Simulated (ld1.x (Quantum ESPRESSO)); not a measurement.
# phosphorus: PAW pseudisation with PBE, scalar-relativistic reference atom.

Input for ld1.x (Quantum ESPRESSO) 7.5:

```
&input
   title='P', zed=15., rel=1, dft='PBE', iswitch=3,
   config='[Ne] 3s2 3p3 3d-2',
   nld=3, rlderiv=2.30, eminld=-3.0, emaxld=5.0, deld=0.02
 /
 &inputp
   pseudotype=3, lpaw=.true., tm=.true., lloc=-1, rcloc=1.80,
   nlcc=.true., new_core_ps=.true., rcore=1.25,
   which_augfun='BESSEL', rmatch_augfun=0.90,
   file_pseudopw='P.UPF', file_wfcaegen='ae.wfc', file_wfcncgen='nc.wfc', file_beta='beta', file_chi='chi', file_wfcusgen='us.wfc'
 /
6
3S  1  0   2.00   0.00  1.05  1.40  0.0
3S  1  0   0.00   0.85  1.05  1.40  0.0
3P  2  1   3.00   0.00  1.50  1.90  0.0
3P  2  1   0.00   0.05  1.50  1.90  0.0
3D  3  2  -2.00   0.50  1.55  2.10  0.0
3D  3  2  -2.00   2.45  1.55  2.10  0.0
 &test
   configts(1)='3s2 3p3'
 /
```

Command:

```bash
ld1.x < P.in > P.out
```

Resulting log (shortened: banner, matrices, multipoles, cross overlaps and the repeated all-electron block are left out):

```
[... start of the log left out ...]
     s(1S/1S) =  1.000000  <r> =   0.1036  <r2> =    0.0144  r(max) =   0.0675
     s(2S/2S) =  1.000000  <r> =   0.5197  <r2> =    0.3221  r(max) =   0.4187
     s(2P/2P) =  1.000000  <r> =   0.4853  <r2> =    0.2957  r(max) =   0.3559
     s(3S/3S) =  1.000000  <r> =   1.8959  <r2> =    4.1855  r(max) =   1.5753
     s(3P/3P) =  1.000000  <r> =   2.3728  <r2> =    6.7870  r(max) =   1.8302

     ------------------------ End of All-electron run ------------------------

     --------------------- Generating PAW atomic setup --------------------

      Generating local potential from pseudized AE potential:
      Matching radius rcloc =   1.8000

      Local pseudo, rcloc= 1.808 Estimated cut-off energy=     7.47 Ry

      Computing core charge for nlcc:

       r > 1.26 : true rho core
      Core charge pseudized with two Bessel functions
      Integrated core pseudo-charge :   2.10
      Wfc-us  3S rcutus= 1.408  Estimated cut-off energy=    21.54 Ry
      Wfc-us  3S rcutus= 1.408  Estimated cut-off energy=    24.26 Ry
      Wfc-us  3P rcutus= 1.900  Estimated cut-off energy=    20.84 Ry
      Wfc-us  3P rcutus= 1.900  Estimated cut-off energy=    21.73 Ry
      Wfc-us  3D rcutus= 2.100  Estimated cut-off energy=    24.77 Ry
      Wfc-us  3D rcutus= 2.100  Estimated cut-off energy=    32.97 Ry

     Required augmentation: BESSEL   radius:    0.900000
     Suggested rho cutoff for augmentation: 120.19 Ry

 %%%%%%%%%%%%%%%%%%%%%%%%%%%%%%%%%%%%%%%%%%%%%%%%%%%%%%%%%%%%%%%%%%%%%%%%%%%%%%
     Error in routine new_paw_hamiltonian (1):
     negative rho
 %%%%%%%%%%%%%%%%%%%%%%%%%%%%%%%%%%%%%%%%%%%%%%%%%%%%%%%%%%%%%%%%%%%%%%%%%%%%%%

     stopping ...
```

The run stopped because the spherical valence density built from the smooth waves and the augmentation charge turned negative at some radius.

The run took about 0.1 s on one core of a shared server CPU.
